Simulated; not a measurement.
Input (CCSD(T)/def2-SVPD):

Input:
```yaml
crystal:
  periodic: [false, false, false]
  atoms:
    - {symbol: Y, position_ang: [0.28427316, 0.17044935, 0.07389960]}
    - {symbol: F, position_ang: [-0.99811462, 0.73578155, -1.23881457]}
    - {symbol: F, position_ang: [-0.23373574, -1.47439538, 0.91858298]}
basis:
  gaussian:
    orbitals: def2-SVPD
total_charge: 1
magnetization: {spin_polarized: false}
correlation: {method: ccsd_t, electrons: outside_noble_gas}
output: {forces: true}
```

End of the output:

```
integrals: 0.06 GiB planned
753 factors; integrals over basis functions are off by at most 2.9e-4 eV
mean field: 0.18 GiB planned
mean field evaluation 1: about -6424.1697 eV, gradient 8.6e1 eV
mean field evaluation 2: about -6424.1751 eV, gradient 8.6e1 eV
mean field evaluation 4: about -6436.5145 eV, gradient 3.1e0 eV
mean field evaluation 8: about -6436.5309 eV, gradient 1.2e-1 eV
mean field evaluation 16: about -6436.5248 eV, gradient 5.1e-1 eV
mean field -6436.53098670 eV, -236.5381509239 hartree, gradient 4.6e-6 eV, S^2 0.000000; 0 other end points of the search recorded, 0 dependent functions left out
6 core orbitals not correlated, not the lowest: weight in the atoms' cores, before any rotation towards them, 0.597 or more for the frozen orbitals, at most 0.390 for the correlated occupied ones
reference -6436.53098670 eV, -236.5381509239 hartree; 8, 8 occupied and 66, 66 virtual orbitals, 753 factors
densities: 0.28 GiB planned
second order -12.23498737 eV of doubles, -0.00000000 eV of singles
coupled cluster: 0.21 GiB planned
cycle   1  -11.65032390 eV  change    5.8e-1 eV  update   1.3e-1
cycle   2  -12.01412433 eV  change   -3.6e-1 eV  update   5.1e-2
cycle   3  -12.08261200 eV  change   -6.8e-2 eV  update   1.9e-2
cycle   4  -12.08435327 eV  change   -1.7e-3 eV  update   5.1e-3
cycle   5  -12.07838430 eV  change    6.0e-3 eV  update   1.4e-3
cycle   6  -12.07789444 eV  change    4.9e-4 eV  update   6.1e-4
cycle   7  -12.07841086 eV  change   -5.2e-4 eV  update   2.0e-4
cycle   8  -12.07838412 eV  change    2.7e-5 eV  update   6.5e-5
cycle   9  -12.07834350 eV  change    4.1e-5 eV  update   2.2e-5
cycle  10  -12.07835722 eV  change   -1.4e-5 eV  update   8.2e-6
perturbative correction -0.30690174 eV, -0.0112784309 hartree
the calculation of the forces begins
Total energy: -6448.91624566 eV, -236.9933007957 hartree
Atom 0 at     0.284273     0.170449     0.073900 Å, force     0.940271     0.563784     0.244433 eV/Å
Atom 1 at    -0.998115     0.735782    -1.238815 Å, force    -0.704950     0.397069    -0.784963 eV/Å
Atom 2 at    -0.233736    -1.474395     0.918583 Å, force    -0.235320    -0.960852     0.540531 eV/Å
Dipole moment:     1.272508     0.762992     0.330801 e Å
```
